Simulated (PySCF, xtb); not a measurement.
Ga(H)2(Me)(OH2) (CH7GaO), SMILES O.[GaH2][CH3] (of its parts, which are bonded in the computed structure), neutral, multiplicity 1.

Harmonic wavenumbers (cm⁻¹) from GFN2-xTB (xtb) at its own minimum, in rising order: 74, 87, 120, 186, 243, 280, 330, 462, 524, 552, 641, 661, 747, 1300, 1427, 1454, 1463, 1607, 1643, 2921, 2929, 2942, 3519, 3523.

Question: What does PySCF with ωB97X-D3(BJ)/def2-SVP give at its own minimum? (An estimate is asked for; the answer gives what the named calculation found.)

Answer: 75, 81, 129, 277, 339, 430, 436, 580, 637, 646, 767, 778, 781, 1241, 1445, 1447, 1617, 1910, 1933, 3059, 3153, 3166, 3840, 3933. Paired by order, the mean absolute difference is 134 cm⁻¹ and the zero-point energies are 42.4 and 46.7 kcal/mol.
